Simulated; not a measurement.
`C[CH2][GeH2][Cl]` + H₂ → `[CH3][GeH2][Cl]` + CH₄ at 400 K and 1 bar (hydrogenolysis of a C–C bond).

Calculated with an electronic-structure code (gas phase, PBE0-D4/def2-TZVP geometries, no zero-point term in ΔE). CCSD(T)/CBS adds triple-zeta CCSD(T) − MP2 to the extrapolated MP2 energy (def2 sets, frozen cores). This one scheme is used for every species. For Ge outer-core shells are correlated without core-valence functions, which leaves a few kJ/mol of doubt a bond. Scalar relativity is left out up to krypton. One conformer a species, not always the lowest.

```csv
species,CCSD(T)/CBS energy (Eh),H − E (kJ/mol),S (J/(mol·K))
`C[CH2][GeH2][Cl]`,-2616.25437,248.2,376.7
H₂,-1.17544,38.0,139.0
`[CH3][GeH2][Cl]`,-2576.99593,166.6,339.0
CH₄,-40.46206,131.3,197.2
```

H − E and S are ideal-gas, rigid-rotor, harmonic terms from PBE0-D4/def2-TZVP, for one conformer and one mirror image of each species. For small species the MP2-based limit differs from directly extrapolated CCSD(T) by up to some mEh (0.8 for H₂); such offsets cancel only in part. 1 Eh = 2625.50 kJ/mol, R = 8.31446 J/(mol·K).

**Question.** By hand: ΔE, ΔH, ΔS and ΔG.

**Answer.** ΔE = (-2576.99593) + (-40.46206) − (-2616.25437) − (-1.17544) = -0.02818 Eh = -74.0 kJ/mol. Δ(H − E) = 166.6 + 131.3 − 248.2 − 38.0 = 11.7, so ΔH = -62.3 kJ/mol. ΔS = 339.0 + 197.2 − 376.7 − 139.0 = 20.5 J/(mol·K). ΔG = -62.3 − 400 × (20.5)/1000 = -70.5 kJ/mol.

**Question.** By hand: the equilibrium constant, and the temperature at which ΔG would vanish if ΔH and ΔS stayed fixed.

**Answer.** log₁₀ K = −ΔG/(RT ln 10) = 9.2. ΔH and −TΔS have one sign here, so there is no such temperature.

ΔH outweighs TΔS. A doubt of 5 kJ/mol in ΔE shifts log₁₀ K by 0.7 here. Other conformers and mirror images would add mixing entropy, several J/(mol·K) or more a flexible species. These are equilibria of isolated gas molecules and say nothing of rates. Largest T1 diagnostic: 0.010 (customary marks: 0.02 for closed shells, 0.045 for open ones).

Wall times of runs on species here (2 to 11 atoms): PBE0-D4/def2-TZVP relaxation (4 runs), 0.15 to 18 s each; PBE0-D4/def2-TZVP vibrational analysis (4 runs), 0.15 s to 2.3 min each. They ran on 2 to 4 threads (processor not recorded). The program was a development build.
